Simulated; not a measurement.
Reactions of H7InSi2 (`[SiH3][SiH2][InH2]`).

Computed with an electronic-structure code on PBE0-D4/def2-TZVP structures; ΔE is electronic, products minus reactants. CCSD(T)/CBS adds triple-zeta CCSD(T) − MP2 to the extrapolated MP2 energy (def2 sets, frozen cores). This one scheme is used for every species. def2 core potentials past Kr. For In, Se outer-core shells are correlated without core-valence functions, which leaves a few kJ/mol of doubt a bond. Scalar relativity is left out up to krypton. Each species was taken in one conformer, which may not be the lowest.

(1) Order these by ΔE at CCSD(T)/CBS, lowest first. (An estimate is asked.)
A. `[SiH3][SiH2][InH2]` + NH₃ → `[NH2][InH2]` + `[SiH3][SiH3]`
B. `[SiH3][SiH2][InH2]` + `FBN[SiH3]` → `FBN([SiH3])[SiH3]` + `[SiH3][InH2]`
C. `[SiH3][SiH2][InH2]` + BH₃ → `B[SiH2][InH2]` + SiH₄
D. `[SiH3][SiH2][InH2]` + `C[SeH]` → `C[Se][InH2]` + `[SiH3][SiH3]`
E. `[SiH3][SiH2][InH2]` + CH₃SH → `C[S][InH2]` + `[SiH3][SiH3]`
F. `[SiH3][SiH2][InH2]` + `BNCC` → `BN([SiH3])CC` + `[SiH3][InH2]`

Largest T1 diagnostic: 0.016, for `[NH2][InH2]`.

## Answers

(1) D (-19.5 kcal/mol), E (-13.9 kcal/mol), B (-8.0 kcal/mol), F (-5.2 kcal/mol), C (-0.5 kcal/mol), A (+3.7 kcal/mol).

Wall times of runs on species here (4 to 15 atoms): PBE0-D4/def2-TZVP relaxation (16 runs), 2 s to 6.5 min each; PBE0-D4/def2-TZVP vibrational analysis (16 runs), 3.5 s to 7.5 min each. They ran on 2 to 4 threads of various AMD EPYC, Arm Neoverse and Intel Xeon processors (where recorded). Some hosts were shared with other jobs. The program was a development build.
